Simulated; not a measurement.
CCl$_{2}$NSi (`N#C[Si](Cl)Cl`) radical. The species carries charge 0 and has multiplicity 2.

Question: List the harmonic frequencies (cm⁻¹, unscaled) at PBE0-D4/def2-TZVP. (Best estimate.)

Answer: The calculation gave: 106, 146, 180, 351, 356, 498, 620, 641, 2310.

Question: Is this a minimum?

Answer: Yes, all 9 modes are real.

Question: Give the ideal-gas thermochemistry at 298.15 K and 1 bar (rigid rotor, harmonic oscillator; point group Cs, symmetry number 1).

Answer: Zero-point energy 31.2 kJ/mol; H(298) − E = 49.5 kJ/mol; entropy 343.9 J/(mol·K), of which translation 169.1, rotation 118.2, vibration 50.9, electronic 5.8; G(298) − E = -53.1 kJ/mol.

Question: And at 400, 500, 600, 800 and 1000 K?

Answer: 
```csv
T (K),H − E (kJ/mol),S (J/mol/K),G − E (kJ/mol)
400,58.3,369.4,-89.4
500,67.5,389.9,-127.4
600,76.9,407.1,-167.3
800,96.5,435.2,-251.7
1000,116.6,457.6,-341.0
```

Wall-clock times of runs on this molecule (5 atoms): PBE0-D4/def2-TZVP relaxation, 24 s; PBE0-D4/def2-TZVP vibrational analysis, 63 s. They ran on 4 threads (processor not recorded). The program was a development build.
